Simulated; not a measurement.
Species: No+. Configuration: [Rn] 5f13.5 7s1 7p0.5 (fractional occupations, a model configuration).

Calculated with a radial shooting solver on a logarithmic mesh with Libxc functionals: scalar-relativistic Kohn-Sham, SCAN, spin-polarised, spherical densities, finite nucleus; open shells are filled with parallel spins first (spin-orbit coupling, left out, can overturn this in heavy ions); meta-GGA in the generalised Kohn-Sham scheme; Fermi nuclear charge, rms radius 5.9 fm (estimated from 0.836 A^(1/3) + 0.57 fm).

Energy parts (eV):
part                       energy
total                  -994484.62
kinetic                1229066.75
electron-nucleus      -2571739.74
Hartree                 363768.22
exchange-correlation    -15579.85

Orbitals (lengths in bohr, moments of r in powers of bohr):
orbital  occ.  eigenvalue (eV)   <1/r>      <r^2>      <r>
1s up       1        -150100.7   149.8  0.0001927  0.01161
1s down     1        -150100.7   149.8  0.0001927  0.01161
2s up       1        -29294.25   35.42   0.002835  0.04867
2s down     1        -29294.24   35.42   0.002835  0.04867
2p up       3        -23316.24   27.63   0.002706  0.04691
2p down     3        -23316.22   27.63   0.002706  0.04691
3s up       1        -7654.893   12.90    0.01822   0.1260
3s down     1        -7654.826   12.90    0.01822   0.1260
3p up       3        -6028.634   10.76    0.02050   0.1328
3p down     3        -6028.556   10.76    0.02050   0.1328
3d up       5        -4834.871   9.828    0.01729   0.1217
3d down     5        -4834.794   9.829    0.01729   0.1217
4s up       1        -2077.106   5.647    0.08233   0.2701
4s down     1        -2077.047   5.647    0.08233   0.2701
4p up       3        -1547.105   4.820    0.09917   0.2956
4p down     3        -1547.054   4.820    0.09917   0.2956
4d up       5        -1089.949   4.339     0.1073   0.3055
4d down     5        -1089.882   4.339     0.1072   0.3055
4f up       7        -634.9896   3.995     0.1006   0.2946
4f down     7        -634.8856   3.995     0.1006   0.2946
5s up       1        -489.0964   2.616     0.3336   0.5465
5s down     1        -488.8297   2.617     0.3335   0.5464
5p up       3        -318.8607   2.216     0.4317   0.6205
5p down     3        -318.5121   2.217     0.4316   0.6203
5d up       5        -160.4577   1.869     0.5781   0.7137
5d down     5        -160.0613   1.870     0.5782   0.7137
5f up       7         -17.1884   1.299      1.312    1.032
5f down   6.5         -16.8065   1.301      1.297    1.029
6s up       1         -74.2581   1.098      1.640    1.211
6s down     1         -73.9347   1.099      1.634    1.209
6p up       3         -36.4615  0.8270      2.727    1.554
6p down     3         -35.9761  0.8321      2.681    1.543
7s up       1         -11.7708  0.3836      12.06    3.275
7p up     0.5          -6.3393  0.2718      23.05    4.537

The highest occupied level is 7p up at -6.339 eV. The spin density at the nucleus is 443.1 e/bohr^3 (1s 1.3, 2s -0.2, 3s -2.2, 4s 4.2, 5s -11.6, 6s -5.7, 7s 457.4). Spin moment in Bohr magnetons: 2.

Empty levels of this run are not shown, since the potential may be unsettled where no density lies.

Timing: the run behind this needed 0.26 s of wall time on one thread (processor not recorded).
